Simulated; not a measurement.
Results of a calculation; reference values are marked as such.
Species: Lu2+. Configuration: [Kr] 4d10 4f14 5s1.5 5p6 6s1.5 (fractional occupations, a model configuration).

Code: a radial shooting solver on a logarithmic mesh with Libxc functionals. Model: Dirac Kohn-Sham, LDA (Slater exchange, Perdew-Wang correlation), spin-unpolarised, spherical densities, finite nucleus; Fermi nuclear charge, rms radius 5.37 fm.

Energy parts (eV):
| part | energy |
|---|---|
| total | -396428.69 |
| kinetic | 441630.05 |
| electron-nucleus | -984510.69 |
| Hartree | 154411.61 |
| exchange-correlation | -7959.66 |

Orbitals (lengths in bohr, moments of r in powers of bohr):
orbital  occ.  eigenvalue (eV)      <r^2>   <1/r>      <r>  small-component weight
1s1/2       2        -63110.26  0.0005129   82.12  0.01934                7.10e-02
2s1/2       2        -10755.65   0.007871   19.87  0.08130                1.60e-02
2p1/2       2        -10272.40   0.005645   19.85  0.06743                1.61e-02
2p3/2       4        -9156.151   0.006854   16.95  0.07504                1.46e-02
3s1/2       2        -2452.938    0.05169   7.283   0.2124                5.20e-03
3p1/2       2        -2238.210    0.04759   7.205   0.2021                5.16e-03
3p3/2       4        -2000.186    0.05430   6.459   0.2164                4.74e-03
3d3/2       4        -1633.614    0.04239   6.351   0.1899                4.63e-03
3d5/2       6        -1581.592    0.04424   6.172   0.1943                4.52e-03
4s1/2       2        -504.5127     0.2586   3.054   0.4783                1.69e-03
4p1/2       2        -417.0289     0.2684   2.945   0.4852                1.61e-03
4p3/2       4        -362.6882     0.3058   2.683   0.5182                1.45e-03
4d3/2       4        -218.3981     0.3405   2.462   0.5413                1.26e-03
4d5/2       6        -208.4794     0.3552   2.398   0.5529                1.22e-03
4f5/2       6         -31.6592     0.6482   1.856   0.7049                7.83e-04
4f7/2       8         -30.1197     0.6765   1.825   0.7187                7.63e-04
5s1/2     1.5         -81.7987      1.518   1.154    1.162                3.55e-04
5p1/2       2         -57.1429      1.893   1.025    1.292                2.85e-04
5p3/2       4         -49.8700      2.211  0.9356    1.396                2.46e-04
6s1/2     1.5         -18.9242      9.785  0.4300    2.960                6.08e-05

The highest occupied level is 6s1/2 at -18.924 eV. The density falls to 0.001 e/bohr^3 at r = 4.21 bohr. The electron density at the nucleus is 1.107e+06 e/bohr^3. Summed over all electrons, <r^2> = 45.56 bohr^2, which gives a Langevin (diamagnetic) susceptibility term of -36.1 x 10^-6 cm^3/mol.

The run behind this took 0.21 s (wall time) on one thread (processor not recorded).
